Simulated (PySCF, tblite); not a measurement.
Isomers of C6H9FN2Si, one GFN2-xTB conformer each. Single-point energies are computed at PBE0/pcSseg-1 (PySCF, gas phase, no added dispersion term), electronic only.

Problem. Rank them by PBE0/pcSseg-1 energy, lowest first (kJ/mol).
A. `[F:1][c:2]1[cH:3][c:4]([SiH3:5])[n:6]([CH:7]2[CH2:8][CH2:9]2)[n:10]1` with C4–N6–C7–C8 141°
B. `[CH3:1][NH:2][Si@H:3]([F:4])[c:5]1[cH:6][cH:7][cH:8][cH:9][n:10]1` with C1–N2–Si3–F4 -64°, N2–Si3–C5–C6 157°
C. `[CH2:1]=[C:2]([n:3]1[cH:4][cH:5][cH:6][cH:7]1)[Si@@H:8]([NH2:9])[F:10]` with C1–C2–N3–C4 -156°, C1–C2–Si8–N9 -126°, C2–Si8–N9–H -50° and 164°
D. `[N:1]#[C:2][C@@H:3]1[CH2:4][CH2:5][NH:6][SiH2:7]/[C:8]1=[CH:9]/[F:10]` with C2–C3–C4–C5 -55°, C3–C4–C5–N6 -64°, C4–C5–N6–Si7 52°, C5–N6–Si7–C8 -35°
E. `[CH2:1]=[CH:2][CH2:3][n:4]1[n:5][c:6]([F:7])[cH:8][c:9]1[SiH3:10]` with C1–C2–C3–N4 125°, C2–C3–N4–N5 104°

Solution. B (0.0), C (61.1), D (275.0), E (360.4), A (366.6).

As drawn, the lowest has an N–H bond and an Si–F bond, which the highest lacks; the highest has a three-membered ring and an N–N linkage, which the lowest lacks. Neighbours about 10 kJ/mol apart or less (C=CCn1nc(F)cc1[SiH3] and Fc1cc([SiH3])n(C2CC2)n1) can change places with a better method, another conformer or zero-point energy. GFN2-xTB itself gives, in the same order: 0.0, 24.4, 248.4, 243.2, 215.1. Both levels put the same isomer lowest; measured from each level's own lowest isomer, the values differ by up to 151.5 kJ/mol (Fc1cc([SiH3])n(C2CC2)n1: 215.1 against 366.6).

Problem. Which frontier levels, dipoles and rotational constants go with these structures?

Solution. 
```csv
SMILES,"HOMO (eV, PBE0/pcSseg-1)",LUMO (eV),dipole (D),"A, B, C (MHz)"
CN[Si@H](F)c1ccccn1,-6.85,-1.11,2.22,"2524, 686.4, 559.2"
C=C(n1cccc1)[Si@@H](N)F,-6.48,-0.75,1.33,"2440, 745.1, 619.7"
N#C[C@@H]1CCN[SiH2]/C1=C/F,-7.09,-0.48,3.87,"1411, 1010, 791.9"
C=CCn1nc(F)cc1[SiH3],-7.19,-0.33,3.57,"1767, 803.9, 589.7"
Fc1cc([SiH3])n(C2CC2)n1,-6.89,-0.33,3.33,"1215, 1104, 610.0"
```

Problem. What happens when harmonic zero-point energies from GFN2-xTB frequencies are added?

Solution. 
```json
{"SMILES": "CN[Si@H](F)c1ccccn1", "ZPE (kJ/mol)": "369.1", "electronic (kJ/mol)": "0.0", "with ZPE (kJ/mol)": "0.0"}
{"SMILES": "C=C(n1cccc1)[Si@@H](N)F", "ZPE (kJ/mol)": "366.9", "electronic (kJ/mol)": "61.1", "with ZPE (kJ/mol)": "58.9"}
{"SMILES": "N#C[C@@H]1CCN[SiH2]/C1=C/F", "ZPE (kJ/mol)": "364.5", "electronic (kJ/mol)": "275.0", "with ZPE (kJ/mol)": "270.5"}
{"SMILES": "C=CCn1nc(F)cc1[SiH3]", "ZPE (kJ/mol)": "354.5", "electronic (kJ/mol)": "360.4", "with ZPE (kJ/mol)": "345.8"}
{"SMILES": "Fc1cc([SiH3])n(C2CC2)n1", "ZPE (kJ/mol)": "358.6", "electronic (kJ/mol)": "366.6", "with ZPE (kJ/mol)": "356.1"}
```

The zero-point energies span 14.6 kJ/mol. The order is unchanged.

Wall times with 19 atoms in the input: PBE0/pcSseg-1 NMR shielding in PySCF (5 runs), 47 to 86 s each. They ran on one thread of various Arm Neoverse processors. Each time covers all that its run computed. The hosts were shared with other jobs, which can slow a run.
